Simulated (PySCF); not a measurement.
Compound: Ti(NHMe)4, C4H16N4Ti (singlet state).
Cartesian coordinates in Å at the PBE0-D3(BJ)/def2-SVP level; atoms count from 1:
```
atom  x, y, z in Å
Ti1   -0.3617   -0.0040   -0.2316
N2    -0.3248   -0.3250    1.6315
C3     0.4648    0.4296    2.5688
H4    -0.8390   -1.0850    2.0693
H5     1.1830   -0.1962    3.1339
H6     1.0617    1.1856    2.0313
H7    -0.1457    0.9759    3.3150
N8     1.4299    0.2049   -0.7964
C9     2.5445   -0.6009   -0.3712
H10    1.7073    0.9670   -1.4102
H11    3.3296   -0.0161    0.1472
H12    2.2004   -1.3714    0.3385
H13    3.0384   -1.1334   -1.2079
N14   -1.3248    1.5683   -0.6334
C15   -1.6877    2.7019    0.1734
H16   -1.7128    1.6231   -1.5746
H17   -2.7819    2.8033    0.3147
H18   -1.2484    2.6046    1.1788
H19   -1.3255    3.6614   -0.2445
N20   -1.1622   -1.4601   -1.1215
C21   -0.6193   -2.5450   -1.8938
H22   -2.1824   -1.4705   -1.1051
H23   -0.9525   -2.5343   -2.9502
H24    0.4796   -2.4799   -1.9076
H25   -0.8808   -3.5400   -1.4836
```

Computed with TDDFT wB97X-D/def2-SVPD, vertical, gas phase, core orbitals frozen in the response in PySCF.

Transition dipole moments from the ground state, in atomic units and in the frame of the coordinates above (overall signs are arbitrary), for the states with f of 0.002 or more among the lowest 11:

| state | E (eV) | μx | μy | μz |
| --- | --- | --- | --- | --- |
| S1 | 4.224 | -0.024 | -0.138 | 0.023 |
| S3 | 4.524 | -0.305 | 0.037 | -0.232 |
| S4 | 4.677 | -0.388 | -0.070 | 0.495 |
| S5 | 4.764 | 0.116 | -0.607 | -0.253 |
| S6 | 4.836 | -0.043 | 0.465 | 0.088 |
| S8 | 5.358 | 0.415 | -0.007 | 0.320 |
| S11 | 5.696 | -0.039 | 0.041 | -0.197 |

Question: What oscillator strength does each state have?

Answer: f = (2/3) ΔE |μ|² with ΔE in hartree (27.2114 eV).

```
state  |μ|² (au)  |μ| (D)      f
   S1      0.020     0.36  0.002
   S3      0.149     0.98  0.016
   S4      0.400     1.61  0.046
   S5      0.445     1.70  0.052
   S6      0.225     1.21  0.027
   S8      0.275     1.33  0.036
  S11      0.042     0.52  0.006
```

Question: What angle do the transition dipoles of S4 and S6 make?

Answer: |cos θ| = |μa·μb| / (|μa| |μb|) = 0.09, so θ ≈ 85° (taken between 0 and 90°, since the signs are arbitrary).

Question: How is the summed strength of these states shared among x, y and z?

Answer: (2/3) Σ ΔE μα² gives 0.052 for x, 0.071 for y and 0.061 for z, 0.185 in all.

Question: What peak molar absorption coefficient would the strongest computed level give as a lone Gaussian band 0.5 eV wide at half height?

Answer: ε(max) = 2.175×10⁸ f / FWHM, with the width in cm⁻¹. S5: 2.175×10⁸ × 0.0520 / 4033 ≈ 2800 L mol⁻¹ cm⁻¹.

Timing: the TDDFT wB97X-D/def2-SVPD run behind this (25 atoms in its input) needed 5 min (wall time) on one thread of Arm Neoverse V1, with a peak memory of 1.7 GiB. The host was shared with other jobs.
